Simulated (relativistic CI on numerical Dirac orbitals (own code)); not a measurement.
# Slater and spin-orbit integrals, Cf38+

These numbers are calculated, not measured: Dirac-Coulomb-Breit CI, separate exchange-only KLI orbitals for each configuration, QED by a radiative potential, unscaled Slater integrals (own radial code, finite nucleus).

Slater integrals F^k, G^k are unscaled and averaged over j, outside the closed core [Kr]; ζ comes from projecting the Hamiltonian with its Breit term on Σ l·s of the shell.

- 4d10 4f13 5s: ζ(4f) = 39197, G^3(4f,5s) = 50176 cm⁻¹; <r>(4f) = 0.2997, <r^2>(4f) = 0.1031, <r>(5s) = 0.5337, <r^2>(5s) = 0.3178 (bohr units).
- 4d10 4f12 5s2: F^2(4f,4f) = 351960, F^4(4f,4f) = 229350, F^6(4f,4f) = 167690, ζ(4f) = 39808 cm⁻¹; <r>(4f) = 0.2978, <r^2>(4f) = 0.1018 (bohr units).
- 4d10 4f13 5p: ζ(4f) = 39278, F^2(4f,5p) = 141720, G^2(4f,5p) = 42462, G^4(4f,5p) = 40399, ζ(5p) = 622850 cm⁻¹; <r>(4f) = 0.2995, <r^2>(4f) = 0.103, <r>(5p) = 0.5742, <r^2>(5p) = 0.3695 (bohr units).

Averages of the first 10 configurations, taken without configuration mixing, which lowers the lowest level and can move excited configurations by several eV; other configurations of the list can lie among them:

```tsv
Configuration	Parity	States	Average energy above the lowest level (eV)
4d10 4f14	even	1	0.2
4d10 4f13 5s	odd	28	241.7
4d10 4f12 5s2	even	91	497.2
4d10 4f13 5p	even	84	400.9
4d10 4f12 5s 5p	odd	1092	652.5
4d10 4f13 5d	odd	140	578.7
4d10 4f12 5p2	even	1365	815.9
4d10 4f12 5s 5d	even	1820	833.8
4d9 4f14 5s	even	20	667.3
4d9 4f13 5s2	odd	140	919.8
```

The calculation behind this took 1.4 s (wall time) on one thread (processor not recorded).
